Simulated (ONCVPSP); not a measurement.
Pseudopotentials across the periodic table

Generated with ld1.x 7.5 (TM, RRKJ, ultrasoft, PAW), atompaw 4.2 or ONCVPSP 4.0.1. The cutoff is in Ry: for ld1.x and atompaw files where the sum of valence levels is converged to 10 mRy in a Bessel basis, for ONCV files where the hardest occupied wave has 1 mHa per electron of residual kinetic energy. The error is the largest all-electron minus pseudo excitation energy over each file’s own test configurations (ionisations up to +4, promotions, holes and added fractions of an electron), all of which were solved. The labels leave out finer settings (local radius, basis sizes, second energies), which also bear on the numbers. Spin-polarised tests are not counted. The rows are a selection from randomly drawn settings: files with unsolved tests, undetermined cutoffs or missed reference levels are left out.

A true bound ghost makes a file unfit for plane-wave use even where its test errors are small: the radial tests pick states by their node count and pass the ghost by.

```csv
element,potential,cutoff (Ry),largest error (meV),bound ghosts
Cr,"ONCV, PW91, fully relativistic, rc 1.35/1.00/1.25 (spd), local smoothed, core correction yes, reference 3s2 3p6 3d5 4s0.5, qcut 7.9/9.5/13.4, projectors 2/2/2",129,+20,none
Fe,"ONCV, PBEsol, scalar-relativistic, rc 1.60/1.80/1.60 (spd), local d, core correction yes, reference 3s2 3p6 3d6 4s1.5 4p0.5, qcut 7.1/7.2/11.8, projectors 2/2/0",98,-12,s
Nb,"ONCV, PBE, scalar-relativistic, rc 1.15/1.50/2.25 (spd), local smoothed, core correction no, reference 4s2 4p6 4d4, qcut 5.9/9.7/7, projectors 2/3/2",144,-32,none
Au,"ONCV, LDA (Perdew-Wang 92), scalar-relativistic, rc 1.75/1.70/1.90 (spd), local smoothed, core correction yes, reference 5s2 5p6 5d10 6s1, qcut 6.1/8.8/7.7, projectors 2/2/2",40,-170,none
Np,"ONCV, PBE, non-relativistic, rc 2.50/2.65/4.00/1.20 (spdf), local smoothed, core correction yes, reference 5f4 6s2 6p6 6d1 7s2, qcut 5.4/5/4/15.6, projectors 2/2/1/2",151,-83,"s, p, d"
```

(1) Fill in the row for Ge: ONCV, LDA (Perdew-Zunger), scalar-relativistic, rc 1.25/2.30/0.75 (spd), local smoothed, core correction yes, reference 3d10 4s1.75 4p2.25, qcut 4.3/4.2/17.8, projectors 2/2/3.

Answers

(1) cutoff 278 Ry, largest error -13 meV, bound ghosts: s.

Timing: 6 timed runs behind this took 3.4 to 6.6 s of wall time each (median 3.7 s), on one thread (processor not recorded).
